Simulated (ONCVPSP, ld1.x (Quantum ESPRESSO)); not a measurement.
# Hardness and transferability of assorted potentials

Generated with ld1.x 7.5 (TM, RRKJ, ultrasoft, PAW), atompaw 4.2 or ONCVPSP 4.0.1. The cutoff is in Ry: for ld1.x and atompaw files where the sum of valence levels is converged to 10 mRy in a Bessel basis, for ONCV files where the hardest occupied wave has 1 mHa per electron of residual kinetic energy. The error is the largest all-electron minus pseudo excitation energy over each file’s own four to seven test configurations (ionisations up to +4, promotions, holes and added fractions of an electron), all of which were solved. The labels leave out finer settings (local radius, basis sizes, second energies), which also bear on the numbers. Spin-polarised tests are not counted. The rows are a selection from randomly drawn settings: files with unsolved tests, undetermined cutoffs or missed reference levels are left out.

A true bound ghost makes a file unfit for plane-wave use even where its test errors are small: the radial tests pick states by their node count and pass the ghost by.

```csv
element,potential,cutoff (Ry),largest error (meV),bound ghosts
N,"PAW, PBEsol, non-relativistic, rc 1.34/1.84 (sp), local smoothed, core correction yes, reference 2s2 2p3",21,+32,none
N,"ONCV, PBEsol, scalar-relativistic, rc 0.80/3.14 (sp), local smoothed, core correction yes, reference 2s2 2p2, qcut 10.6/7.8, projectors 2/1",62,+3238,s
P,"ONCV, LDA (Perdew-Zunger), scalar-relativistic, rc 1.45/1.75 (sp), local smoothed, core correction yes, reference 3s2 3p3, qcut 3.6/3.9, projectors 1/2",64,+163,none
Ru,"TM, PBE, fully relativistic, rc 2.05/1.35/1.68 (spd), local s, core correction yes, reference 4p6 4d7.5 5s0.5 5p0",70,-1007,none
Sn,"TM, PBEsol, scalar-relativistic, rc 1.75/2.40/2.40 (spd), local s, core correction no, reference 5s2 5p0",25,+137,none
Ce,"ONCV, LDA (Perdew-Wang 92), scalar-relativistic, rc 3.75/2.80/3.80/1.10 (spdf), local smoothed, core correction yes, reference 4f1 5p6 5d1 6s1.75 6p0.25, qcut 1.4/4.9/4.3/16.9, projectors 2/3/2/2",216,-5.7,"s, p"
Pr,"ONCV, PBE, scalar-relativistic, rc 1.90/1.85/4.00 (spd), local smoothed, core correction yes, reference 5s2 5p6 5d1 6s1.75, qcut 5.9/5.3/3.3, projectors 2/3/3",27,-92,s
Os,"ONCV, LDA (Perdew-Wang 92), fully relativistic, rc 1.60/2.30/2.40 (spd), local smoothed, core correction yes, reference 5s2 5p6 5d6 6s1 6p1, qcut 9.2/6.8/7.1, projectors 2/2/1",56,+1.9,none
At,"ONCV, revPBE, scalar-relativistic, rc 1.30/1.46/1.68 (spd), local smoothed, core correction no, reference 5s2 5p6 5d10 6s2 6p5, qcut 8.1/8.1/8, projectors 2/2/1",64,-463,none
```

Question: Fill in the row for Re: ONCV, LDA (Perdew-Wang 92), scalar-relativistic, rc 1.90/1.85/2.70 (spd), local smoothed, core correction no, reference 5s2 5p6 5d5 6s1, qcut 6.4/9.5/6.4, projectors 2/1/1.

Answer: cutoff 44 Ry, largest error -8.0 meV, bound ghosts: none.

Timing: 10 timed runs behind this took 1.4 to 8.7 s of wall time each (median 4.8 s), on one thread (processor not recorded).
